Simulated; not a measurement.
Calculated with an electronic-structure code (gas phase, PBE0-D4/def2-TZVP geometries, no zero-point term in ΔE). CCSD(T)/CBS adds triple-zeta CCSD(T) − MP2 to the extrapolated MP2 energy (def2 sets, frozen cores). This one scheme is used for every species. Functionals use def2-TZVPP. B3LYP here is the variant with VWN-RPA as its local correlation; programs differ in this. Each species was taken in one conformer, which may not be the lowest.

Reaction (cleavage of the B–B bond): `CB([SiH3])BS` + HCl → `CB([SiH3])Cl` + `BS`

```csv
level,ΔE (eV)
B3LYP-D4,-1.03
SCS-MP2/def2-TZVPP,-1.13
HF/def2-QZVPP,-1.19
CCSD/CBS(def2),-1.05
```

(1) What does CCSD(T)/CBS give? (Best estimate.)

Largest T1 diagnostic among the species: 0.015.

Results:

(1) The program gave: -1.05 eV. The listed levels differ from it by 0.02, -0.08, -0.14, 0.00 eV.

In def2-TZVPP, CCSD(T) changes the Hartree–Fock value by +0.14 eV (the triples alone add +0.00 eV) and MP2 changes it by +0.07 eV. The D4 term adds +0.05 eV with B3LYP and +0.04 eV with PBE0; it sums over pairs of atoms, weighted by their polarisabilities, and B3LYP, whose exchange is more repulsive, gets the larger term.

CCSD(T)/CBS has its own doubt, a few kJ/mol and more with outer-core shells, so smaller differences from it don't rank the levels.

Wall-clock times of runs on species here (2 to 13 atoms): PBE0-D4/def2-TZVPP single point (4 runs), 0.2 to 6.5 s each; CCSD(T)/def2-TZVPP single point (4 runs), 0.25 s to 3.4 min each. They ran on 2 to 4 threads of AMD EPYC 7R13 or Arm Neoverse V1 (where recorded). Some hosts were shared, and the program was a development build.
